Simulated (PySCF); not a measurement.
Intended: CH$_{5}$Si, doublet, geometry from GFN2-xTB, SCAN/def2-SVP in PySCF.

PySCF was given this input:
```python
from pyscf import gto, scf, dft

mol = gto.Mole()
mol.atom = '''
C 
Si 1 1.843387
H  1 1.075467 2 123.166386
H  1 1.076300 3 114.528116 2 -179.394676
H  2 1.470704 1 110.448755 3 -114.083875
H  2 1.463158 5 109.388610 1 -120.474563
H  2 1.468798 6 1.918229 5 117.881812
'''
mol.basis = 'def2-svp'
mol.charge = 0
mol.spin = 1
mol.verbose = 5
mol.build()

mf = dft.UKS(mol)
mf.xc = 'scan'
mf.kernel()
mf.analyze()
```

Output, abridged:

```
PySCF version 2.14.0

[INPUT] verbose = 5
[INPUT] max_memory = 4000
[INPUT] num. atoms = 7
[INPUT] num. electrons = 25
[INPUT] charge = 0
[INPUT] spin (= nelec alpha-beta = 2S) = 1
[INPUT] symmetry False subgroup None
[INPUT] Mole.unit = angstrom
[INPUT] Symbol           X                Y                Z      unit          X                Y                Z       unit  Magmom
[...]
[INPUT] ---------------- BASIS SET ----------------
[INPUT] l, kappa, [nprim/nctr], expnt,             c_1 c_2 ...
[INPUT] Si
[...]
                                1038.4346419      0.0099966546241
                                235.8758148       0.044910165101
                                66.069385169      0.1146363854
                                20.247945761      0.10280063858
[...]
                                3.6370788192      -0.43028836252
                                1.4002048599      -0.41382774969
[...]
                                41.907258846      0.043399431982
                                12.955294367      0.15632019351
                                4.4383267393      0.29419996982
                                1.5462247904      0.23536823814
[...]
[INPUT] C
[...]
                                186.29004992      0.040638409211
                                42.251176346      0.18025593888
                                11.676557932      0.46315121755
                                3.5930506482      0.44087173314
[...]
                                2.0103545142      0.21117025112
                                0.54771004707     0.51328172114
[...]
[INPUT] H
[...]
                                1.9622572         0.13796524
                                0.44453796        0.47831935
[...]
nuclear repulsion = 66.7857943167488
number of shells = 29
number of NR pGTOs = 95
number of NR cGTOs = 57
basis = def2-svp
ecp = {}

******** <class 'pyscf.dft.uks.UKS'> ********
method = UKS
initial guess = minao
damping factor = 0
level_shift factor = 0
DIIS = <class 'pyscf.scf.diis.CDIIS'>
diis_start_cycle = 1
diis_space = 8
diis_damp = 0
SCF conv_tol = 1e-09
SCF conv_tol_grad = None
SCF max_cycles = 50
direct_scf = True
direct_scf_tol = 1e-13
number electrons alpha = 13  beta = 12
XC library pyscf.dft.libxc version 7.1.2
    S. Lehtola, C. Steigemann, M. J. T. Oliveira, and M. A. L. Marques,  SoftwareX 7, 1–5 (2018)
XC functionals = scan
    J. Sun, A. Ruzsinszky, and J. P. Perdew,  Phys. Rev. Lett. 115, 036402 (2015)
[...]
converged SCF energy = -321.069650104356  <S^2> = 0.76697764  2S+1 = 2.0169062
Total Energy =                        -321.069650104356413
[...]
spin_pop of  1 Si 1s        0.00000
spin_pop of  1 Si 2s        0.00000
spin_pop of  1 Si 3s        0.07851
spin_pop of  1 Si 4s        0.00369
spin_pop of  1 Si 2px      -0.00000
spin_pop of  1 Si 2py      -0.00000
spin_pop of  1 Si 2pz      -0.00000
spin_pop of  1 Si 3px       0.06623
spin_pop of  1 Si 3py      -0.00536
spin_pop of  1 Si 3pz      -0.00378
spin_pop of  1 Si 4px       0.00059
spin_pop of  1 Si 4py      -0.00068
spin_pop of  1 Si 4pz       0.00040
spin_pop of  1 Si 3dxy      0.00616
spin_pop of  1 Si 3dyz     -0.00064
spin_pop of  1 Si 3dz^2    -0.00008
spin_pop of  1 Si 3dxz     -0.00013
spin_pop of  1 Si 3dx2-y2   -0.00018
spin_pop of  2 H 1s       -0.01416
spin_pop of  2 H 2s        0.00001
spin_pop of  2 H 2px      -0.00004
spin_pop of  2 H 2py       0.00043
spin_pop of  2 H 2pz      -0.00006
spin_pop of  3 H 1s       -0.01560
spin_pop of  3 H 2s        0.00001
spin_pop of  3 H 2px      -0.00003
spin_pop of  3 H 2py       0.00041
spin_pop of  3 H 2pz      -0.00007
spin_pop of  4 H 1s        0.09174
spin_pop of  4 H 2s        0.00037
spin_pop of  4 H 2px       0.00001
spin_pop of  4 H 2py      -0.00024
spin_pop of  4 H 2pz       0.00015
spin_pop of  5 H 1s        0.00576
spin_pop of  5 H 2s       -0.00007
spin_pop of  5 H 2px       0.00003
spin_pop of  5 H 2py       0.00012
spin_pop of  5 H 2pz      -0.00011
spin_pop of  6 H 1s       -0.00061
spin_pop of  6 H 2s        0.00057
spin_pop of  6 H 2px      -0.00002
spin_pop of  6 H 2py       0.00006
spin_pop of  6 H 2pz       0.00004
 ** Mulliken Spin Density (per atom)  **
spin density of  0 C =      0.78656
spin density of  1 Si =      0.14473
spin density of  2 H =     -0.01382
spin density of  3 H =     -0.01528
spin density of  4 H =      0.09203
spin density of  5 H =      0.00573
spin density of  6 H =      0.00005
 ** Mulliken pop alpha/beta on meta-lowdin orthogonal AOs **
 ** Mulliken pop       alpha | beta **
In total            13.00000 | 12.00000
 ** Mulliken atomic charges   ( Nelec_alpha | Nelec_beta ) **
charge of  0C =     -0.54506  (     3.66581      2.87925 )
charge of  1Si =      0.26215  (     6.94129      6.79656 )
charge of  2H =      0.10924  (     0.43847      0.45229 )
charge of  3H =      0.13429  (     0.42521      0.44049 )
charge of  4H =     -0.07162  (     0.58183      0.48979 )
charge of  5H =      0.01032  (     0.49771      0.49198 )
charge of  6H =      0.10069  (     0.44968      0.44963 )
Dipole moment(X, Y, Z, Debye):  0.63620,  0.89094,  2.29640
```

Q: Why isn't this the intended calculation, and what should change?

A: The angle in row 7 of the Z-matrix is in radians. The run ends without an error, but with the wrong result: -321.06965 Eh against -330.40899 Eh for the correct input (9.34 Eh). Signs: nuclear repulsion 66.79 Eh in place of 56.30 Eh; <S^2> 0.77 in place of 0.75. Mend: give it in degrees.
```diff
 H  2 1.463158 5 109.388610 1 -120.474563
-H  2 1.468798 6 1.918229 5 117.881812
+H  2 1.468798 6 109.906448 5 117.881812
 '''
```
